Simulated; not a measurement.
Reaction (formal hydrolysis of the Al–Sn bond): `[CH3][SnH]([AlH2])[SiH3]` + H₂O → `[OH][AlH2]` + `[CH3][SnH2][SiH3]`

Calculated with an electronic-structure code (gas phase, PBE0-D4/def2-TZVP geometries, no zero-point term in ΔE). CCSD(T)/CBS adds triple-zeta CCSD(T) − MP2 to the extrapolated MP2 energy (def2 sets, frozen cores). This one scheme is used for every species. Functionals use def2-TZVPP. B3LYP here is the variant with VWN-RPA as its local correlation; programs differ in this. HSE06 is defined as in plane-wave codes. Elements past krypton have def2 core potentials. For Sn outer-core shells are correlated without core-valence functions, which leaves a few kJ/mol of doubt a bond.

`[CH3][SnH]([AlH2])[SiH3]`:

Cartesian coordinates in Å:
```
C -1.744 1.196 0.138
Sn 0.197 0.338 0.527
Al 0.101 -2.015 1.755
Si 1.424 0.148 -1.727
H -1.627 2.140 -0.395
H -2.336 0.512 -0.470
H -2.265 1.379 1.077
H 1.081 1.485 1.453
H 1.381 -2.598 2.494
H -1.228 -2.889 1.727
H 2.818 -0.338 -1.537
H 1.475 1.461 -2.426
H 0.720 -0.819 -2.616
```

H₂O:

```xyz
3

O     0.235   -0.216    0.223
H    -0.588    0.204    0.480
H     0.352    0.011   -0.702
```

`[OH][AlH2]`:

Z-matrix (Å, degrees):
```
Al
O 1 1.696
H 1 1.585 2 119.7
H 1 1.577 2 116.0 3 -180.0
H 2 0.956 1 123.4 3 -0.0
```

`[CH3][SnH2][SiH3]`:

Cartesian coordinates in Å:
```
C 1.711 -0.862 -0.326
Sn -0.114 -0.547 0.756
Si -1.524 1.290 -0.345
H 2.297 -1.642 0.158
H 1.488 -1.166 -1.349
H 2.293 0.059 -0.349
H -0.994 -2.015 0.806
H 0.262 -0.112 2.370
H -1.858 0.913 -1.745
H -2.793 1.511 0.399
H -0.767 2.571 -0.376
```

| level | ΔE (kJ/mol) | difference from CCSD(T)/CBS |
| --- | --- | --- |
| LDA (SPW92) | -90.5 | 1.4 |
| PBE-D4 | -83.5 | 8.4 |
| revPBE-D4 | -84.1 | 7.8 |
| BLYP-D4 | -100.0 | -8.1 |
| B97M-V | -113.2 | -21.3 |
| PBE0-D4 | -84.2 | 7.7 |
| B3LYP-D4 | -99.7 | -7.8 |
| r2SCANh-D4 | -97.6 | -5.7 |
| HSE06-D4 | -83.5 | 8.4 |
| BHLYP-D4 | -101.6 | -9.7 |
| CAM-B3LYP-D4 | -109.5 | -17.6 |
| ωB97X-V | -102.4 | -10.5 |
| ωB97M-V | -103.0 | -11.1 |
| B2PLYP | -105.2 | -13.3 |
| PBE-QIDH | -92.9 | -1.0 |
| PBE | -86.9 | 5.0 |
| revPBE | -86.0 | 5.9 |
| BLYP | -105.3 | -13.4 |
| r2SCAN | -99.9 | -8.0 |
| PBE0 | -87.6 | 4.3 |
| B3LYP | -105.2 | -13.3 |
| r2SCAN0 | -97.6 | -5.7 |
| BHLYP | -109.1 | -17.2 |
| CAM-B3LYP | -113.5 | -21.6 |
| LC-ωPBE | -101.6 | -9.7 |
| RPA@PBE/def2-TZVPP | -99.1 | -7.2 |
| MP2/def2-SVP | -108.8 | -16.9 |
| CCSD/def2-SVP | -104.2 | -12.3 |
| CCSD(T)/def2-SVP | -103.0 | -11.1 |
| HF/def2-TZVPP | -112.9 | -21.0 |
| MP2/def2-TZVPP | -99.6 | -7.7 |
| SCS-MP2/def2-TZVPP | -104.4 | -12.5 |
| CCSD/def2-TZVPP | -100.3 | -8.4 |
| CCSD(T)/def2-TZVPP | -98.2 | -6.3 |
| HF/def2-QZVPP | -114.2 | -22.3 |
| MP2/def2-QZVPP | -96.4 | -4.5 |
| SCS-MP2/def2-QZVPP | -101.6 | -9.7 |
| HF/CBS(def2) | -114.4 | -22.5 |
| MP2/CBS(def2) | -93.3 | -1.4 |
| CCSD/CBS(def2) | -94.0 | -2.1 |
| CCSD(T)/CBS | -91.9 | 0 |

Largest T1 diagnostic among the species: 0.012.

At CCSD(T), def2-SVP lies −11.1 kJ/mol from the extrapolated value and def2-TZVPP −6.3 kJ/mol. Leaving LDA and LC-ωPBE aside and taking each functional with its dispersion term where it has one, the values spread over 29.8 kJ/mol, from B97M-V to HSE06-D4. LDA lies −3.5 kJ/mol from PBE without D4.

CCSD(T)/CBS has its own doubt, a few kJ/mol and more with outer-core shells, so smaller differences from it don't rank the levels.

Wall-clock times of runs on species here (3 to 13 atoms): revPBE-D4/def2-TZVPP single point (4 runs), 0.2 to 2.9 s each on 2 to 4 threads; PBE0-D4/def2-TZVPP single point (4 runs), 0.2 to 3.3 s each on 2 to 4 threads; LC-wPBE/def2-TZVPP single point (3 runs), 0.86 to 3.9 s each on 2 to 4 threads; wB97X-V/def2-TZVPP single point (4 runs), 0.5 to 7.5 s each on 2 to 4 threads; CCSD(T)/def2-QZVPP single point (2 runs), 1.4 to 30 s each on 2 threads; PBE0-D4/def2-TZVP vibrational analysis (4 runs), 0.8 s to 3.9 min each on 2 to 4 threads. The processor was Intel Xeon Platinum 8488C (where recorded). Some hosts were shared with other jobs. The program was a development build.
